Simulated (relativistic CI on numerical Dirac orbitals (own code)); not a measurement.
## One change at a time: At²⁰⁺

Base calculation: Dirac-Coulomb-Breit CI, KLI orbitals optimised for each configuration, QED by a radiative potential, unscaled Slater integrals.

CI space (outside the closed core [Kr] 4d10): 4f¹⁴5s²5p³, 4f¹⁴5s5p⁴, 4f¹⁴5s²5p²5d, 4f¹⁴5s5p³5d, 4f¹⁴5s²5p²5f, 4f¹³5s²5p⁴, 4f¹⁴5s5p³5f, 4f¹⁴5s²5p²5g, 4f¹⁴5s²5p²6s, 4f¹⁴5p⁴5d, 4f¹⁴5p⁵, 4f¹³5p⁶, 4f¹⁴5s²5p5d², 4f¹⁴5s²5d³, 4f¹⁴5s5p5d³, 4f¹⁴5s²5d²5f, 4f¹⁴5s5p5d²5f, 4f¹⁴5s²5p5f², 4f¹⁴5s²5d5f², 4f¹⁴5s5p5d5f², 4f¹⁴5s²5f³, 4f¹⁴5s5p5f³. Double excitations out of closed p, d and f shells are left out; levels of such configurations are missing from the list, as are those of other unlisted configurations, and high levels can miss mixing partners. These lack a partner that the ground configuration has and come out too high: 4f¹⁴5s²5p²5g, 4f¹⁴5s²5p²6s.

Variants: (1) Breit term removed; (2) one mean potential for all configurations. Shifts of the energy above 4f¹⁴5s²5p³ ²P°3/2, in cm⁻¹, for the lowest level and the first level of each name with at least 55 % of one term (blank where a level changes its place among those of its configuration and J or its character, or is not in the variant):

```json
{"Level": "4f¹⁴5s²5p³ ²P°3/2", "Base": "0", "Δ(1)": "0", "Δ(2)": "0"}
{"Level": "4f¹⁴5s²5p³ ²D°5/2", "Base": "301808", "Δ(1)": "+3388", "Δ(2)": "-131"}
{"Level": "4f¹⁴5s²5p³ ²P°1/2", "Base": "331780", "Δ(1)": "+3322", "Δ(2)": "-140"}
{"Level": "4f¹⁴5s5p⁴ ⁴P5/2", "Base": "683736", "Δ(1)": "+1231", "Δ(2)": "-300"}
{"Level": "4f¹⁴5s²5p²5d ⁴D1/2", "Base": "937710", "Δ(1)": "+4723", "Δ(2)": "-442"}
{"Level": "4f¹⁴5s²5p²5d ²G9/2", "Base": "1012950", "Δ(1)": "+5957", "Δ(2)": "-435"}
{"Level": "4f¹³5s²5p⁴ ⁴G°11/2", "Base": "1084560", "Δ(1)": "-4900", "Δ(2)": "+15993"}
{"Level": "4f¹³5s²5p⁴ ²D°3/2", "Base": "1088299", "Δ(1)": "-5166", "Δ(2)": "+16048"}
{"Level": "4f¹³5s²5p⁴ ⁴D°1/2", "Base": "1140253", "Δ(1)": "-3182", "Δ(2)": "+17128"}
{"Level": "4f¹⁴5s²5p²5d ⁴F9/2", "Base": "1306977", "Δ(1)": "+9217", "Δ(2)": "-363"}
```

At this charge energies of transitions that change n are usually good to better than 1 %, and those within a shell (Δn = 0) to a few per cent.

Ionisation energy from the two ground configurations alone: base 519.942 eV; Breit term removed 520.391 eV. The NIST ASD value (theoretical) is 540 eV. The gap of more than 2 % comes from missing correlation, or from a tabulated value that is itself an estimate.

LS names give the leading component of a level, which can be under half, so a name can repeat, a term be missing and a line seem to break the LS rules.

Timing: 3 timed runs behind this took 3.8 to 5.5 s of wall time each, on one thread of Arm Neoverse N1. The hosts were shared with other jobs, which can slow a run.
